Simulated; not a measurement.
Computed with an electronic-structure code on PBE0-D4/def2-TZVP structures; ΔE is electronic, products minus reactants. CCSD(T)/CBS adds triple-zeta CCSD(T) − MP2 to the extrapolated MP2 energy (def2 sets, frozen cores). Functionals use def2-TZVPP. B3LYP here is the variant with VWN-RPA as its local correlation; programs differ in this. Scalar relativity is left out up to krypton.

`N#C[Si](F)(F)F` + `[CH3][ZnH]` → `C[Si](F)(F)C#N` + `[F][ZnH]`  (redistribution)

Question: Is it downhill or uphill in electronic energy at CCSD(T)/CBS, and by how much? (An estimate is asked.)

Answer: The calculation gave: Uphill: ΔE = +23.4 kJ/mol.

Question: What do these levels give: LDA (SPW92), BLYP-D4, B3LYP-D4, BHLYP-D4, CAM-B3LYP-D4, PBE-QIDH, revPBE, PBE0, B3LYP, r2SCANh, r2SCAN0, MP2/CBS(def2)? (Estimate.)

Answer: Computed: LDA (SPW92) 24.9, BLYP-D4 16.6, B3LYP-D4 20.0, BHLYP-D4 22.1, CAM-B3LYP-D4 20.4, PBE-QIDH 25.7, revPBE 16.6, PBE0 21.4, B3LYP 22.2, r2SCANh 23.8, r2SCAN0 25.1, MP2/CBS(def2) 26.7 kJ/mol.

Largest T1 diagnostic among the species: 0.018.

From PBE to PBE0 (25 % exact exchange), in def2-TZVPP and without D4, ΔE moves by +3.4 kJ/mol. Leaving LDA and LC-ωPBE aside and taking each functional with its dispersion term where it has one, the values, not all of them listed here, spread over 10.7 kJ/mol, from revPBE-D4 to PBE-QIDH. LDA lies +7.0 kJ/mol from PBE without D4.

Wall-clock times of runs on species here (3 to 9 atoms): revPBE-D4/def2-TZVPP single point (4 runs), 0.75 to 1.4 s each on 2 to 4 threads; CCSD(T)/def2-TZVPP single point (2 runs), 18 s to 1.9 min each on 4 threads. They ran on AMD EPYC 7R13 or Arm Neoverse V2. The hosts were shared with other jobs. The program was a development build.
